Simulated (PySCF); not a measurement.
# Telling isomers of C$_{5}$H$_{5}$NO$_{2}$Si apart by NMR

Computational details: σ from GIAO-PBE0/pcSseg-1, geometry from GFN2-xTB, in PySCF (in vacuum, one conformer, averaged over atoms made equivalent by symmetry, fast rotation or ring inversion, no relativistic terms).

Referencing at the same level of theory: TMS for $^{1}$H (σref 31.72) and $^{13}$C (σref 186.93). Where no couplings were computed, multiplicities follow the n + 1 count of equivalent neighbours, and m marks all less simple cases (inequivalent or close neighbours, rings, F or P nearby). Shifts are as computed. Against solution values, carbons near 30 ppm lie about +3 ppm off and those near 130 ppm about +5 ppm. Of 1211 compounds with measured shifts, 218 miss one by over three times the rms of a fit or turn the order of signals round; such compounds aren't used in these exercises. OH and NH positions are gas-phase values without hydrogen bonding to other molecules.

(1) Tabulate the signals of `C#C/C=C(\C#N)O[SiH2]O`, `N#C[SiH2]C1=CCOC1=O`, `N#Cc1ccc(O[SiH3])o1`, `N#C[Si@@H](C=O)/C=C\C=O` and their relative energies.

(2) What is the quickest way to tell C#C/C=C(\C#N)O[SiH2]O from N#C[SiH2]C1=CCOC1=O?

(3) What is the quickest way to tell N#C[SiH2]C1=CCOC1=O from N#Cc1ccc(O[SiH3])o1?

(4) What is the quickest way to tell N#Cc1ccc(O[SiH3])o1 from N#C[Si@@H](C=O)/C=C\C=O?

## Answers

(1) 
```tsv
SMILES	carbon types	δC	δH	E rel. (kcal/mol)
C#C/C=C(\C#N)O[SiH2]O	3×C 2×CH	141.3, 119.0, 115.9, 101.9, 81.2	6.03 (d, 1H), 5.12 (s, 2H), 3.40 (d, 1H), 2.00 (br s, 1H)	24.0
N#C[SiH2]C1=CCOC1=O	3×C 1×CH 1×CH2	179.5, 174.2, 134.4, 123.3, 77.6	8.19 (t, 1H), 5.15 (m, 2H), 4.84 (s, 2H)	0.0
N#Cc1ccc(O[SiH3])o1	3×C 2×CH	165.5, 136.3, 121.8, 116.7, 94.1	7.38 (m, 1H), 5.72 (m, 1H), 5.10 (s, 3H)	7.6
N#C[Si@@H](C=O)/C=C\C=O	1×C 4×CH	233.8, 198.2, 162.7, 147.9, 121.7	12.07 (d, 1H), 9.60 (d, 1H), 7.48 (m, 1H), 7.45 (m, 1H), 4.67 (m, 1H)	34.4
```

Energies are electronic energies at PBE0/pcSseg-1 on these geometries, without zero-point or thermal terms, each for the one conformer computed, which needn't be the lowest.

(2) Both give the same number of carbon signals, but DEPT or the intensities differ. The first has a terminal alkyne carbon (CH) at 101.9 ppm, the second an allylic sp3 CH2 bonded to O at 77.6 ppm. Their most deshielded carbons lie at 141.3 and 179.5 ppm. In the proton spectra the most deshielded non-exchanging signals are 6.03 (d, 1H) and 8.19 (t, 1H).

(3) Both give the same number of carbon signals, but DEPT or the intensities differ. The first has an allylic sp3 CH2 bonded to O at 77.6 ppm, the second an aromatic CH at 94.1 ppm. Their most deshielded carbons lie at 179.5 and 165.5 ppm. In the proton spectra the most deshielded non-exchanging signals are 8.19 (t, 1H) and 7.38 (m, 1H).

(4) Both give the same number of carbon signals, but DEPT or the intensities differ. The first has an aromatic CH at 94.1 ppm, the second a carbonyl carbon (CH) at 233.8 ppm. Their most deshielded carbons lie at 165.5 and 233.8 ppm. In the proton spectra the most deshielded non-exchanging signals are 7.38 (m, 1H) and 12.07 (d, 1H).

Timing: 4 timed runs behind this (PBE0/pcSseg-1 NMR shielding; inputs of 14 atoms) took 20 to 99 s of wall time each, on one thread of various Arm Neoverse and Intel Xeon processors. The hosts were shared, so the times are rough.
